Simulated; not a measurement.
Er, 68 electrons, occupied as [Xe] 4f12 6s1 5d1 (not the ground configuration). Method: Dirac Kohn-Sham, Wu-Cohen GGA, spin-unpolarised, spherical densities, finite nucleus; open shells are shared between the two j in proportion to 2j + 1; Fermi nuclear charge, rms radius 5.2516 fm; computed with a radial shooting solver on a logarithmic mesh with Libxc functionals.

Spin-orbit splittings of the eigenvalues, e(l+1/2) - e(l-1/2), with zeta = 2 splitting/(2l+1) and mean radii in bohr:

| shell | occ. | splitting (eV) | zeta (eV) | <r> j=l-1/2 | <r> j=l+1/2 |
|---|---|---|---|---|---|
| 2p | 6 | 916.9 | 611.3 | 0.07147 | 0.07875 |
| 3p | 6 | 192.6 | 128.4 | 0.2146 | 0.2283 |
| 3d | 10 | 42.09 | 16.83 | 0.2013 | 0.2055 |
| 4p | 6 | 43.38 | 28.92 | 0.5171 | 0.5486 |
| 4d | 10 | 7.884 | 3.154 | 0.5773 | 0.5885 |
| 4f | 12 | 1.083 | 0.3093 | 0.8228 | 0.8488 |
| 5p | 6 | 5.332 | 3.554 | 1.422 | 1.539 |
| 5d | 1 | 0.1628 | 0.06512 | 3.823 | 4.147 |

Time and hardware: the run behind this took 0.22 s on one thread (processor not recorded).
